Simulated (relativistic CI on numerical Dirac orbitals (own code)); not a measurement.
**Cf3+: computed level list**

Method of calculation: Dirac-Coulomb-Breit CI, separate exchange-only KLI orbitals for each configuration, model QED, valence Slater integrals scaled by 0.85, P86 correlation energy added to each configuration (own radial code, finite nucleus).

Configurations in the expansion (outside the closed core [Xe] 4f14 5d10 6s2): 5f⁹6p⁶, 5f⁸6p⁶6d, 5f⁸6p⁶7s, 5f⁸6p⁶7p, 5f¹¹6p⁴, 5f¹⁰6p⁵, 5f⁸6p⁶8s, 5f⁷6p⁶7s², 5f⁸6p⁶9s. Levels of other configurations are missing.

The lowest level is 5f⁹6p⁶ ⁶H°15/2, with 69 % of that term; Hund's rules for 5f⁹6p⁶ give ⁶H° with J = 15/2, in agreement.

```
No.  Configuration  Term     J  E (cm⁻¹)   %  Next component (%)
  1         5f⁹6p⁶   ⁶H°  15/2       0.0  69              25 ⁴I°
  2         5f⁹6p⁶   ⁴F°   9/2    6632.6  42              27 ⁶F°
  3         5f⁹6p⁶   ⁶F°  11/2    7073.1  39              31 ⁴G°
  4         5f⁹6p⁶   ⁶H°  13/2    7942.7  82              14 ⁴I°
  5         5f⁹6p⁶   ⁶H°  11/2   11739.2  40              39 ⁶F°
  6         5f⁹6p⁶   ⁴D°   3/2   12685.2  31              23 ⁶F°
  7         5f⁹6p⁶   ⁶H°   9/2   12992.2  47              23 ⁶F°
  8         5f⁹6p⁶   ⁶F°   7/2   13525.3  52              26 ⁴F°
  9         5f⁹6p⁶   ⁶H°   7/2   14587.8  45              24 ⁴G°
 10         5f⁹6p⁶   ⁶H°   5/2   15406.5  31              21 ⁴G°
 11         5f⁹6p⁶   ²K°  15/2   15595.6  26              20 ⁶H°
 12         5f⁹6p⁶   ⁶F°   5/2   16767.1  48              17 ⁶H°
 13         5f⁹6p⁶   ⁶F°   1/2   17283.4  53              38 ⁴D°
 14         5f⁹6p⁶   ⁴K°  17/2   20425.2  48              25 ⁴L°
 15         5f⁹6p⁶   ⁴M°  21/2   21416.9  76              22 ²N°
 16         5f⁹6p⁶   ⁴L°  19/2   21978.1  52              29 ⁴M°
 17         5f⁹6p⁶   ⁴G°  11/2   21982.3  41              35 ⁶H°
 18         5f⁹6p⁶   ⁶F°   9/2   22018.9  37              30 ⁶H°
 19         5f⁹6p⁶   ⁴P°   5/2   22183.9  37              24 ⁶P°
 20         5f⁹6p⁶   ⁴I°  13/2   22970.1  33              24 ⁴K°
 21         5f⁹6p⁶   ⁶F°   3/2   23419.7  42              25 ⁴P°
 22         5f⁹6p⁶   ⁴D°   7/2   24224.4  35              20 ⁶P°
 23         5f⁹6p⁶   ⁴I°  11/2   24588.9  31              19 ²H°
 24         5f⁹6p⁶   ⁴F°   9/2   25826.2  27              18 ²H°
 25         5f⁹6p⁶   ⁴M°  15/2   27293.4  25              23 ²L°
 26         5f⁹6p⁶   ⁴I°   9/2   27664.1  39              26 ²H°
 27         5f⁹6p⁶   ⁴F°   3/2   28389.1  29              27 ²D°
 28         5f⁹6p⁶   ⁴G°   7/2   28484.0  36              17 ⁴H°
 29         5f⁹6p⁶   ⁴I°  15/2   28592.7  30              19 ⁴L°
 30         5f⁹6p⁶   ⁴D°   5/2   28935.2  32              30 ⁴F°
```

Energies count from the lowest computed level; ° marks odd parity.

The mean weight of the leading LS term, summed over parents, in these 30 levels is 42 %, and that of the leading jj configuration (from the same eigenvectors) 63 %, so jj coupling describes them better and the LS labels are nominal.

For a near-neutral ion this model can misplace configurations by up to about 10,000 cm⁻¹ (more where the count of f electrons changes) and terms by 10 to 25 % of their spread. Rates follow the energies as ν³ (E1, M1) or ν⁵ (E2), so they and the lifetimes can be off by large factors. The fine structure of a lone outer electron comes out too small, for d and f at times inverted, and misplaced configurations move strength between like terms.

LS names give the leading component of a level, which can be under half, so a name can repeat, a term be missing and a line seem to break the LS rules.

The calculation behind this needed 14 s on one thread (processor not recorded).
